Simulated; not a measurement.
Q: Np+, configuration [Rn] 5f4 6d1 6f1 (not the ground configuration). All-electron calculation, non-relativistic Kohn-Sham, PBE, spin-unpolarised, spherical densities, point nucleus; relativity is left out, which matters for an element this heavy. Program: a radial shooting solver on a logarithmic mesh with Libxc functionals. Some entries of the table are withheld. Estimate them.

orbital  occ.  eigenvalue (eV)  r(max) (bohr)
1s          2        -102746.7        0.01080
2s          2        -17864.11        0.05840
2p          6        -17289.84        0.04519
3s          2              (1)         0.1577
3p          6        -4241.306         0.1477
3d         10              (2)         0.1151
4s          2        -1152.884         0.3436
4p          6        -1022.561            (3)
4d         10        -779.5114         0.3275
4f         14        -442.5519         0.2775
5s          2        -258.6575         0.7054
5p          6        -207.9545         0.7266
5d         10        -119.2697         0.7797
6s          2         -45.4284          1.513
6p          6         -31.2872          1.657
5f          4         -19.6739         0.9600
6d          1         -11.5318          2.173
7s          0          -9.5855          3.647
7p          0          -6.7723          4.350
6f          1          -2.5020          7.747

A: 
(1) 3s eigenvalue (eV): -4522.730
(2) 3d eigenvalue (eV): -3715.607
(3) 4p r(max) (bohr): 0.3402

Run time: the calculation behind this took 0.22 s (wall time) on one thread (processor not recorded).
